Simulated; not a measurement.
The gradient vanishes at this geometry of SH3.

```xyz
4

S     -0.3262     0.0000     0.0000
H     -0.3381     0.0000     1.4809
H     -0.3381     0.0000    -1.4809
H      1.0023     0.0000     0.0000
```
Charge 0, spin multiplicity 2.

A frequency calculation with frozen-core MP2/def2-TZVP, unrestricted follows. What does it show?

Saddle of order 2, 458i, 357i cm⁻¹. Vibrational wavenumbers (cm⁻¹): 458i, 357i, 909, 1306, 1907, 2831. The lowest imaginary mode moves mainly H2, H3. Stepping along it and relaxing lowers the energy by 0.59 kcal/mol: the bonds are kept, in a shape that is T-shaped and slightly pyramidal (that point against this one: sorted bond angles differing by up to 21°), and the point group is then Cs (minimum). Another start of this set ends 11.9 kcal/mol lower than the final point (H2S + H, closest contact H···H 3.88 Å; Cs). At the final point <S²> of the reference = 0.79.
